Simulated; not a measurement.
Calculated with an electronic-structure code (gas phase, PBE0-D4/def2-TZVP geometries, no zero-point term in ΔE). CCSD(T)/CBS is the MP2 limit (def2-TZVPP, def2-QZVPP) plus CCSD(T) − MP2 in def2-TZVPP, frozen cores. DFT in def2-TZVPP. One conformer a species, not always the lowest.

Reaction (cleavage of the Si–B bond): `BC([SiH3])B[SiH3]` + `NC(=O)S` → `O=C(S)N[SiH3]` + `BC(B)[SiH3]`

`BC([SiH3])B[SiH3]`:

```xyz
15

B     0.086   -1.828   -0.569
C    -0.738   -0.566   -0.830
Si   -1.521    0.005    0.817
B     0.070    0.754   -0.840
Si    1.732    1.104    0.264
H    -0.105   -2.828   -1.199
H     0.953   -1.818    0.257
H    -1.539   -0.631   -1.568
H    -1.345    1.487    0.945
H    -0.907   -0.644    1.995
H    -2.975   -0.269    0.735
H    -0.291    1.629   -1.577
H     2.911    0.651   -0.531
H     1.898    2.560    0.530
H     1.771    0.393    1.572
```

`NC(=O)S`:

```xyz
7

N    -0.680   -0.280    0.534
C     0.043   -0.310   -0.614
O    -0.222   -0.996   -1.564
S     1.502    0.731   -0.672
H    -0.572    0.459    1.204
H    -1.556   -0.776    0.515
H     1.486    1.171    0.597
```

`O=C(S)N[SiH3]`:

```xyz
10

O    -1.414   -1.214    0.338
C    -0.413   -0.750    0.830
S     0.072   -1.279    2.464
N     0.353    0.162    0.177
Si   -0.165    0.654   -1.433
H     1.185   -0.538    2.589
H     1.177    0.524    0.623
H    -0.174   -0.499   -2.359
H     0.873    1.633   -1.844
H    -1.492    1.306   -1.384
```

`BC(B)[SiH3]`:

```xyz
12

B     0.306   -1.205    1.139
C    -0.162    0.180    0.686
B    -1.433    0.161   -0.186
Si    0.874    0.651   -0.849
H     0.684   -1.388    2.261
H     0.276   -2.127    0.376
H    -0.092    0.995    1.408
H    -2.254    1.026   -0.095
H    -1.589   -0.718   -0.987
H     1.510   -0.527   -1.479
H     1.889    1.642   -0.417
H    -0.010    1.310   -1.857
```

(1) Is it downhill or uphill in electronic energy at CCSD(T)/CBS, and by how much? (An estimate is asked.)

(2) What do these levels give: PBE-D4, PBE0-D4, CCSD/def2-TZVPP, HF/CBS(def2), MP2/CBS(def2), CCSD/CBS(def2)? (Best estimate.)

Largest T1 diagnostic among the species: 0.015.

Results:

(1) The calculation gave: Downhill: ΔE = -69.9 kJ/mol.

(2) The program gave: PBE-D4 -47.6, PBE0-D4 -53.4, CCSD/def2-TZVPP -72.7, HF/CBS(def2) -92.7, MP2/CBS(def2) -76.6, CCSD/CBS(def2) -72.5 kJ/mol.

From PBE to PBE0 (25 % exact exchange), in def2-TZVPP and without D4, ΔE moves by −5.6 kJ/mol. In def2-TZVPP, CCSD(T) changes the Hartree–Fock value by +20.9 kJ/mol (the triples alone add +2.6 kJ/mol) and MP2 changes it by +14.2 kJ/mol. The D4 term adds +4.8 kJ/mol with B3LYP and +2.8 kJ/mol with PBE0; it sums over pairs of atoms, weighted by their polarisabilities, and B3LYP, whose exchange is more repulsive, gets the larger term.

B3LYP here is the variant with VWN-RPA as its local correlation; programs differ in this.

Wall-clock times of runs on species here (7 to 15 atoms): PBE-D4/def2-TZVPP single point (4 runs), 1.8 to 3.4 s each on 2 to 4 threads; PBE0-D4/def2-TZVPP single point (4 runs), 1.6 to 4.3 s each on 2 to 4 threads; MP2/def2-QZVPP single point (4 runs), 11 to 38 s each on 2 to 4 threads; PBE0-D4/def2-TZVP relaxation (4 runs), 20 to 47 s each on 2 to 4 threads; PBE0-D4/def2-TZVP vibrational analysis (2 runs), 62 to 84 s each on 2 threads; CCSD(T)/def2-TZVPP single point (4 runs), 36 s to 15 min each on 2 to 4 threads. They ran on various AMD EPYC and Arm Neoverse processors. The hosts were shared, and the program was a development build.
